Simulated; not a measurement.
All-electron atom: Ta IV in [Kr] 4d10 4f14 5s2 5p4 5d4 (not the ground configuration). Calculated with a radial shooting solver on a logarithmic mesh with Libxc functionals: scalar-relativistic Kohn-Sham, Wu-Cohen GGA, spin-polarised, spherical densities, finite nucleus; open shells are filled with parallel spins first (spin-orbit coupling, left out, can overturn this in heavy ions); Fermi nuclear charge, rms radius 5.3507 fm.

Unscreened Slater integrals over Kohn-Sham orbitals (hartree). They are taken over the spin-up orbitals.

| integral | value |
|---|---|
| F0(5d,5d) | 0.51847 |
| F2(5d,5d) | 0.27369 |
| F4(5d,5d) | 0.18203 |
| F0(5d,4f) | 0.66120 |
| F2(5d,4f) | 0.16155 |
| F4(5d,4f) | 0.077659 |
| G1(5d,4f) | 0.066769 |
| G3(5d,4f) | 0.057197 |
| G5(5d,4f) | 0.044326 |
| F0(5d,5p) | 0.59027 |
| F2(5d,5p) | 0.29210 |
| G1(5d,5p) | 0.34726 |
| G3(5d,5p) | 0.21528 |
| F0(5d,5s) | 0.61381 |
| G2(5d,5s) | 0.22278 |
| F0(4f,4f) | 1.4537 |
| F2(4f,4f) | 0.69612 |
| F4(4f,4f) | 0.43777 |
| F6(4f,4f) | 0.31523 |
| F0(4f,5p) | 0.86700 |
| F2(4f,5p) | 0.28312 |
| G2(4f,5p) | 0.13126 |
| G4(4f,5p) | 0.10461 |
| F0(4f,5s) | 0.97389 |
| G3(4f,5s) | 0.16116 |
| F0(5p,5p) | 0.71348 |
| F2(5p,5p) | 0.38611 |
| F0(5p,5s) | 0.76165 |
| G1(5p,5s) | 0.50943 |
| F0(5s,5s) | 0.82454 |

Derived for the open shells (J is the average intra-shell exchange parameter used in DFT+U). 5p: J = F2/5 = 0.07722 hartree. 5d: Racah B = F2/49 - 5 F4/441 = 0.003522 hartree, C = 35 F4/441 = 0.01445 hartree, C/B = 4.10, F4/F2 = 0.665, J = (F2 + F4)/14 = 0.03255 hartree.

The calculation behind this took 0.3 s of wall time on one thread (processor not recorded).
